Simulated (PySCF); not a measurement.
# A computed series [MOCl]+

Computed with PySCF 2.14.0, PBE0, def2-SVP on the ligands, density fitting, scalar-relativistic core potentials, no spin-orbit coupling, vacuum. Each member is relaxed from one template within its symmetry. Distances are means of the shortest metal–ligand contacts, charges and spins Mulliken's. lcecp potentials hold a fixed number of 4f electrons in the core, out of states, spins and gaps.

```
metal             basis on the metal  point group  M–O (Å)  M–Cl (Å)  charge on M (e)  strongest infrared band, degenerate modes summed (cm⁻¹)  unstable modes (below −25 cm⁻¹)
   Ce         lcecp-2-SVP with ECP46           Cs    1.789     2.438             1.46                                                      980                                0
   Ce            def2-SVP with ECP28           Cs    1.709     2.448             1.25                                                      978                                0
   Pr         lcecp-2-SVP with ECP47           Cs    1.790     2.423             1.37                                                      979                                0
   Nd         lcecp-2-SVP with ECP48           Cs    1.782     2.409             1.39                                                      985                                0
   Tb         lcecp-2-SVP with ECP53           Cs    1.742     2.346             1.37                                                     1006                                0
   Hf            def2-SVP with ECP60           Cs    1.709     2.285             1.29                                                     1018                                0
   Pb            def2-SVP with ECP60          C∞v    1.897     2.342             1.25                                                       93                                0
   Th  Stuttgart RSC 1997 with ECP60           Cs    1.808     2.525             1.47                                                      958                                0
```

A further member has point group Cs, M–O (Å) 1.736, M–Cl (Å) 2.337, charge on M (e) 1.34, strongest infrared band, degenerate modes summed (cm⁻¹) 1009, unstable modes (below −25 cm⁻¹) 0. Which metal is it?

Dy, lcecp-2-SVP with ECP54. Other answers can fit too; this one was computed.

One start shape was tried for each, so a minimum needn't be the lowest isomer. Oxidation states forced by the potential, rare, strongly oxidising or of another configuration in reality: [PrOCl]+, [NdOCl]+, [TbOCl]+, [DyOCl]+.

Run times: 25 timed runs behind this (inputs of 3 atoms) took 2.4 to 67 s of wall time each (median 11 s), on 2 threads of various Arm Neoverse and Intel Xeon processors. The hosts were shared with other jobs.
